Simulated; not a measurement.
Species: Md39+. Configuration: [Kr] 4d10 4f14 5s2. All-electron calculation, scalar-relativistic Kohn-Sham, exchange-only LDA, spin-polarised, spherical densities, point nucleus. Program: a radial shooting solver on a logarithmic mesh with Libxc functionals.

Radial electron density D(r) = 4 pi r^2 rho(r):

```
   r/bohr * D(r) (the largest magnitude, 203, reaches the edge; | marks zero)
 0.001071 |          *
 0.001384 |              *
 0.001787 |                  *
 0.002309 |                       *
 0.002982 |                            *
 0.003852 |                                  *
 0.004976 |                                      *
 0.006428 |                                        *
 0.008303 |                                       *
  0.01073 |                                     *
  0.01385 |                                  *
   0.0179 |                                    *
  0.02312 |                                          *
  0.02963 |                                                   *
  0.03827 |                                                      *
  0.04943 |                                                *
  0.06386 |                                          *
  0.08249 |                                               *
   0.1066 |                                                    *
   0.1376 |                                            *
   0.1778 |                                 *
   0.2297 |                                    *
   0.2967 |                                  *
   0.3832 |                   *
    0.495 |      *
   0.6395 | *
    0.826 *
    1.067 *
    1.378 *
```

D(r) has 4 maxima, at r = 0.00696, 0.0368, 0.106, 0.255 bohr, and minima at 0.0149, 0.0654, 0.187 bohr, inside which lie 1.82, 10.69, 30.59 electrons.

Time and hardware: the calculation behind this took 0.23 s (wall time) on one thread (processor not recorded).
